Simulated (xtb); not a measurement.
xtb input (GFN1-xTB):

```bash
xtb mol.xyz --gfn 1 --sp --chrg -1 --uhf 0
```
mol.xyz:
```
3

F     -0.00000000    -0.00000000    -1.72816969
F      0.00000000     0.00000000     0.00000000
F      0.00000000     0.00000000     1.72816969
```

End of the output:

```
         :::::::::::::::::::::::::::::::::::::::::::::::::::::
         ::                     SUMMARY                     ::
         :::::::::::::::::::::::::::::::::::::::::::::::::::::
         :: total energy             -15.533558764322 Eh    ::
         :: gradient norm              0.005892547189 Eh/a0 ::
         :: HOMO-LUMO gap              2.367271247381 eV    ::
         ::.................................................::
         :: SCC energy               -15.533375516113 Eh    ::
         :: -> electrostatic           0.192979663916 Eh    ::
         :: repulsion energy           0.000011037927 Eh    ::
         :: dispersion energy         -0.000194286136 Eh    ::
         :: halogen bond corr.         0.000000000000 Eh    ::
         :: add. restraining           0.000000000000 Eh    ::
         :: total charge              -1.000000000000 e     ::
         :::::::::::::::::::::::::::::::::::::::::::::::::::::

           -------------------------------------------------
          |                Property Printout                |
           -------------------------------------------------

    * Orbital Energies and Occupations

         #    Occupation            Energy/Eh            Energy/eV
      -------------------------------------------------------------
         1        2.0000           -0.5762508             -15.6806
         2        2.0000           -0.5240337             -14.2597
         3        2.0000           -0.5094145             -13.8619
         4        2.0000           -0.3340060              -9.0888
         5        2.0000           -0.2984068              -8.1201
         6        2.0000           -0.2984068              -8.1201
         7        2.0000           -0.2501050              -6.8057
         8        2.0000           -0.2501050              -6.8057
         9        2.0000           -0.2395189              -6.5176
        10        2.0000           -0.2395189              -6.5176
        11        2.0000           -0.2335026              -6.3539 (HOMO)
        12                         -0.1465070              -3.9867 (LUMO)
      -------------------------------------------------------------
                  HL-Gap            0.0869956 Eh            2.3673 eV
             Fermi-level           -0.1900048 Eh           -5.1703 eV

  Mulliken/CM5 charges         n(s)   n(p)   n(d)
     1F    -0.42661 -0.42661   1.984  5.442  0.000
     2F    -0.14678 -0.14678   2.000  5.147  0.000
     3F    -0.42661 -0.42661   1.984  5.442  0.000

Wiberg/Mayer (AO) data.
largest (>0.10) Wiberg bond orders for each atom

 ---------------------------------------------------------------------------
     #   Z sym  total        # sym  WBO       # sym  WBO       # sym  WBO
 ---------------------------------------------------------------------------
Note: The following floating-point exceptions are signalling: IEEE_DENORMAL
normal termination of xtb
     1   9 F    0.818 --     2 F    0.489     3 F    0.329
     2   9 F    0.978 --     3 F    0.489     1 F    0.489
     3   9 F    0.818 --     2 F    0.489     1 F    0.329
 ---------------------------------------------------------------------------

Topologies differ in total number of bonds
Writing topology from bond orders to xtbtopo.mol

 dipole moment from electron density (au)
     X       Y       Z
   0.0000  -0.0000   0.0000  total (Debye):    0.000

           -------------------------------------------------
          | TOTAL ENERGY              -15.533558764322 Eh   |
          | GRADIENT NORM               0.005892547189 Eh/α |
          | HOMO-LUMO GAP               2.367271247381 eV   |
           -------------------------------------------------

------------------------------------------------------------------------
------------------------------------------------------------------------
 total:
 SCF:
```

It need not be the lowest isomer of its formula.
